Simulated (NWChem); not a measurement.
Molecule: CH7GaO; SMILES of its parts O.[GaH2][CH3]

```xyz
10

Ga     0.4431     0.1564     0.0000
H      1.2083    -0.1660    -1.3543
H      1.2092    -0.1659     1.3539
C     -1.0345     1.4659     0.0000
H     -1.6658     1.3697     0.8968
H     -1.6730     1.3606    -0.8905
H     -0.6256     2.4900    -0.0071
O     -0.6542    -1.7508    -0.0001
H     -0.3752    -2.2626     0.7698
H     -0.3727    -2.2633    -0.7686
```
Atoms are numbered in this order, from 1.

All runs: NWChem. Pople sets run with spherical d functions. Geometry: optimised at PBE0/def2-SVP. Ions are spin-unrestricted doublets at the neutral geometry; other ion states weren't tried. Functional: LC-ωPBE (HJS hole) with 6-31G*; the question gives the range parameter ω in 1/bohr.

Problem. What does the run give for range parameter (1/bohr) 0.20? Quantities: vertical ionisation energy, ΔSCF (eV); −ε(HOMO) (eV).

Solution. 
```yaml
vertical ionisation energy, ΔSCF (eV): 9.83
"−ε(HOMO) (eV)": 8.54
```
